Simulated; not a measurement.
Computed with an electronic-structure code on PBE0-D4/def2-TZVP structures; ΔE is electronic, products minus reactants. CCSD(T)/CBS adds triple-zeta CCSD(T) − MP2 to the extrapolated MP2 energy (def2 sets, frozen cores). Functionals use def2-TZVPP. B3LYP here is the variant with VWN-RPA as its local correlation; programs differ in this. For Br, Ga outer-core shells are correlated without core-valence functions, which leaves a few kJ/mol of doubt a bond. Scalar relativity is left out up to krypton. One conformer a species, not always the lowest.

Reaction (redistribution): `C[O][Ga]([Br])[O][SiH3]` + `CC(C)OBS` → `CC(C)[O][Ga]([Br])[O][SiH3]` + `COBS`

(1) Is it downhill or uphill in electronic energy at CCSD(T)/CBS, and by how much? (An estimate is asked.)

(2) What do these levels give: PBE-D4, ωB97M-V, PBE, r2SCAN, B3LYP, HF/def2-TZVPP, MP2/def2-TZVPP, SCS-MP2/def2-TZVPP, CCSD/def2-TZVPP, CCSD(T)/def2-TZVPP, MP2/CBS(def2), CCSD/CBS(def2)? (Best estimate.)

Largest T1 diagnostic among the species: 0.013.

## Answers

(1) Computed: Downhill: ΔE = -3.6 kJ/mol.

(2) Computed: PBE-D4 -3.3, ωB97M-V -2.0, PBE -1.0, r2SCAN -2.2, B3LYP 0.7, HF/def2-TZVPP 1.9, MP2/def2-TZVPP -4.0, SCS-MP2/def2-TZVPP -2.9, CCSD/def2-TZVPP -2.2, CCSD(T)/def2-TZVPP -2.9, MP2/CBS(def2) -4.7, CCSD/CBS(def2) -2.8 kJ/mol.

In def2-TZVPP, CCSD(T) changes the Hartree–Fock value by −4.9 kJ/mol (the triples alone add −0.8 kJ/mol) and MP2 changes it by −6.0 kJ/mol. The D4 term adds −3.8 kJ/mol with B3LYP and −2.1 kJ/mol with PBE0; it sums over pairs of atoms, weighted by their polarisabilities, and B3LYP, whose exchange is more repulsive, gets the larger term.

Wall times of runs on species here (9 to 18 atoms): PBE0-D4/def2-TZVPP single point (4 runs), 3.5 to 25 s each on 2 to 4 threads, plus one NVIDIA H100 GPU for 3 of the runs; PBE0-D4/def2-TZVP vibrational analysis, 2 min on 2 threads. The processor was AMD EPYC 7R13 (where recorded). Some hosts and some GPUs were shared with other jobs. The program was a development build.
